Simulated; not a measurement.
Reactions of `C[SiH2][Se]C#N`.

Isolated molecules relaxed with PBE0-D4/def2-TZVP; ΔE leaves out vibrations. CCSD(T)/CBS is the MP2 limit (def2-TZVPP, def2-QZVPP) plus CCSD(T) − MP2 in def2-TZVPP, frozen cores. This one scheme is used for every species. DFT in def2-TZVPP. def2 core potentials past Kr. For Ge, Se, Sn outer-core shells are correlated without core-valence functions, which leaves a few kJ/mol of doubt a bond. Scalar relativity is left out up to krypton. Each species was taken in one conformer, which may not be the lowest.

```json
{"reaction": "`C[SiH2][Se]C#N` + `CB(N)F` → `C[SiH2]B(N)F` + `C[Se]C#N`", "PBE-D4 (kcal/mol)": "31.4", "r2SCAN-D4 (kcal/mol)": "34.0", "CCSD/CBS(def2) (kcal/mol)": "34.3", "CCSD(T)/CBS(def2) (kcal/mol)": "34.0"}
{"reaction": "`C[SiH2][Se]C#N` + `C=[CH][SnH2][F]` → `C=C[Se][SiH2]C` + `N#[C][SnH2][F]`", "PBE-D4 (kcal/mol)": "-2.8", "r2SCAN-D4 (kcal/mol)": "-3.8", "CCSD/CBS(def2) (kcal/mol)": "-4.5", "CCSD(T)/CBS(def2) (kcal/mol)": "-4.4"}
{"reaction": "`C[SiH2][Se]C#N` + `CO[SiH2]N` → `C[SiH2]O[SiH2]N` + `C[Se]C#N`", "PBE-D4 (kcal/mol)": "-20.0", "r2SCAN-D4 (kcal/mol)": "-23.1", "CCSD/CBS(def2) (kcal/mol)": "-24.3", "CCSD(T)/CBS(def2) (kcal/mol)": "-23.8"}
{"reaction": "`C[SiH2][Se]C#N` + `C[SiH2][SiH2]F` → `C[Se]C#N` + `C[SiH2][SiH2][SiH2]F`", "PBE-D4 (kcal/mol)": "20.5", "r2SCAN-D4 (kcal/mol)": "22.8", "CCSD/CBS(def2) (kcal/mol)": "24.1", "CCSD(T)/CBS(def2) (kcal/mol)": "23.8"}
{"reaction": "`C[SiH2][Se]C#N` + `C[Se][SnH2][Cl]` → `C[SiH2][Se][Se]C` + `N#[C][SnH2][Cl]`", "PBE-D4 (kcal/mol)": "5.6", "r2SCAN-D4 (kcal/mol)": "5.7", "CCSD/CBS(def2) (kcal/mol)": "3.7", "CCSD(T)/CBS(def2) (kcal/mol)": "3.9"}
{"reaction": "`C[SiH2][Se]C#N` + `CC(O)F` → `C[SiH2]C(O)F` + `C[Se]C#N`", "PBE-D4 (kcal/mol)": "27.2", "r2SCAN-D4 (kcal/mol)": "28.7", "CCSD/CBS(def2) (kcal/mol)": "28.9", "CCSD(T)/CBS(def2) (kcal/mol)": "28.8"}
{"reaction": "`C[SiH2][Se]C#N` + `BC(C)(C)C` → `B[Se][SiH2]C` + `CC(C)(C)C#N`", "PBE-D4 (kcal/mol)": "-28.7", "r2SCAN-D4 (kcal/mol)": "-29.8", "CCSD/CBS(def2) (kcal/mol)": "-30.9", "CCSD(T)/CBS(def2) (kcal/mol)": "-30.7"}
{"reaction": "`C[SiH2][Se]C#N` + `[CH3][GeH]([F])[F]` → `C[SiH2][Se]C` + `N#[C][GeH]([F])[F]`", "PBE-D4 (kcal/mol)": "8.5", "r2SCAN-D4 (kcal/mol)": "7.9", "CCSD/CBS(def2) (kcal/mol)": "5.9", "CCSD(T)/CBS(def2) (kcal/mol)": "6.2"}
{"reaction": "`C[SiH2][Se]C#N` + `BC=O` → `C[SiH2][Se]C=O` + `BC#N`", "PBE-D4 (kcal/mol)": "-19.5", "r2SCAN-D4 (kcal/mol)": "-20.8", "CCSD/CBS(def2) (kcal/mol)": "-19.8", "CCSD(T)/CBS(def2) (kcal/mol)": "-19.5"}
{"reaction": "`C[SiH2][Se]C#N` + `C=NCC` → `C=NC[SiH2]C` + `C[Se]C#N`", "PBE-D4 (kcal/mol)": "18.3", "r2SCAN-D4 (kcal/mol)": "18.8", "CCSD/CBS(def2) (kcal/mol)": "19.7", "CCSD(T)/CBS(def2) (kcal/mol)": "19.5"}
```

Largest T1 diagnostic: 0.021, for `BC=O`.

Wall times of runs on species here (5 to 16 atoms): PBE-D4/def2-TZVPP single point (27 runs), 0.7 to 11 s each on 2 to 4 threads, plus one NVIDIA H100 GPU for 4 of the runs; r2SCAN-D4/def2-TZVPP single point (27 runs), 1.1 to 15 s each on 2 to 4 threads, plus one NVIDIA H100 GPU for 4 of the runs; PBE0-D4/def2-TZVP relaxation (27 runs), 5.5 s to 2.2 min each on 2 to 4 threads, plus one NVIDIA H100 GPU for 5 of the runs; PBE0-D4/def2-TZVP vibrational analysis (18 runs), 11 s to 5.7 min each on 2 to 4 threads, plus one NVIDIA H100 GPU for 2 of the runs. They ran on various AMD EPYC, Arm Neoverse and Intel Xeon processors (where recorded). Some hosts and some GPUs were shared, so the times are rough. The program was a development build.
